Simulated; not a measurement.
C3H10HfO (`[CH3][Hf]([CH3])([CH3])[OH]`), 15 atoms. The species carries charge 0 and has multiplicity 1. Correlated methods include outer-core shells of Hf, which these sets cover unevenly. Hf: def2 effective core potential. All runs use 4 threads of an Arm Neoverse V1 on a shared host. Correlated methods freeze the cores.

Task: How many basis functions does each run have, and how long does it take? RKS PBE0-D4/def2-SVP energy; RHF-CCSD(T)/def2-SVP energy; RKS BLYP-D4/def2-TZVPP energy; RKS revPBE-D4/def2-TZVPP energy; RHF-MP2/def2-QZVPP energy; RHF-MP2/def2-TZVPP energy; RKS ωB97M-V/def2-QZVPP energy; RKS PBE0-D4/def2-TZVP relaxation (32 steps); RKS ωB97M-V/def2-SVP energy; RKS PBE0-D4/def2-QZVPP energy; RKS SPW92 (LDA)/def2-TZVPP energy; direct RPA on PBE orbitals/def2-TZVPP energy. (An estimate is asked.)

Result: Computed: Other jobs shared the machine, so times are rough.

```json
{"level": "RKS PBE0-D4/def2-SVP", "job": "energy", "functions": "138", "wall time": "2.1 s", "peak host memory (GiB)": "0.57"}
{"level": "RKS SPW92 (LDA)/def2-TZVPP", "job": "energy", "functions": "320", "wall time": "2.4 s", "peak host memory (GiB)": "0.45"}
{"level": "RKS revPBE-D4/def2-TZVPP", "job": "energy", "functions": "320", "wall time": "3.9 s", "peak host memory (GiB)": "0.45"}
{"level": "RKS BLYP-D4/def2-TZVPP", "job": "energy", "functions": "320", "wall time": "4.3 s", "peak host memory (GiB)": "0.45"}
{"level": "RHF-MP2/def2-TZVPP", "job": "energy", "functions": "320", "wall time": "7 s", "peak host memory (GiB)": "0.95"}
{"level": "RKS ωB97M-V/def2-SVP", "job": "energy", "functions": "138", "wall time": "10 s", "peak host memory (GiB)": "0.57"}
{"level": "RKS PBE0-D4/def2-QZVPP", "job": "energy", "functions": "609", "wall time": "15 s", "peak host memory (GiB)": "2.4"}
{"level": "direct RPA on PBE orbitals/def2-TZVPP", "job": "energy", "functions": "320", "wall time": "15 s", "peak host memory (GiB)": "1.1"}
{"level": "RHF-CCSD(T)/def2-SVP", "job": "energy", "functions": "138", "wall time": "35 s", "peak host memory (GiB)": "1.2"}
{"level": "RKS ωB97M-V/def2-QZVPP", "job": "energy", "functions": "609", "wall time": "37 s", "peak host memory (GiB)": "3"}
{"level": "RHF-MP2/def2-QZVPP", "job": "energy", "functions": "609", "wall time": "60 s", "peak host memory (GiB)": "4.9"}
{"level": "RKS PBE0-D4/def2-TZVP", "job": "relaxation (32 steps)", "functions": "224", "wall time": "2.8 min", "peak host memory (GiB)": "0.66"}
```
